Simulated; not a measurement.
Program: an electronic-structure code.

input.yaml

```yaml
crystal:
  periodic: [false, false, false]
  atoms:
    - { symbol: Zn, position_ang: [0.280548, 0.0, 0.281847] }
    - { symbol: Cl, position_ang: [0.816377, 0.0, 2.317854] }
    - { symbol: Cl, position_ang: [-0.070753, 0.0, -1.793364] }
    - { symbol: H, position_ang: [-2.252359, 0.0, 0.478605] }
    - { symbol: H, position_ang: [-2.058714, 0.0, 1.218457] }
basis:
  gaussian: { orbitals: def2-SVP }
hamiltonian:
  xc: pbe0
neb:
  order_check: false
  images: 2
  f_tol: 0.05
  max_iterations: 8
  climbing: true
  final_atoms:
    - { symbol: Zn, position_ang: [-0.96187343, -4.8e-07, -0.54161851] }
    - { symbol: Cl, position_ang: [0.18627162, -2.0e-08, 2.05858368] }
    - { symbol: Cl, position_ang: [0.86627847, 4.7e-07, -1.62223536] }
    - { symbol: H, position_ang: [-2.41307231, -1.32e-06, -0.03362939] }
    - { symbol: H, position_ang: [-0.96250536, 1.36e-06, 2.64229858] }
  initial_path: idpp
  relax_end_points: true
```

Command:

```bash
$ dft run input.yaml --threads 1 --pin off --max-ram 2048MiB --backend cpu --events-out ev --progress --plain --runs-dir out
```

Question: What happens when this is run?

Answer: The input was rejected before any iteration.

```
Error: invalid value for `basis.gaussian`: such a run doesn't read neb.relax_end_points; remove what it names
```

Time and hardware: the PBE0/def2-SVP path search behind this (5 atoms in its input) lasted 0.02 s of wall time on one thread of Arm Neoverse V2. The host was shared, so the time is rough. The program was a development build.
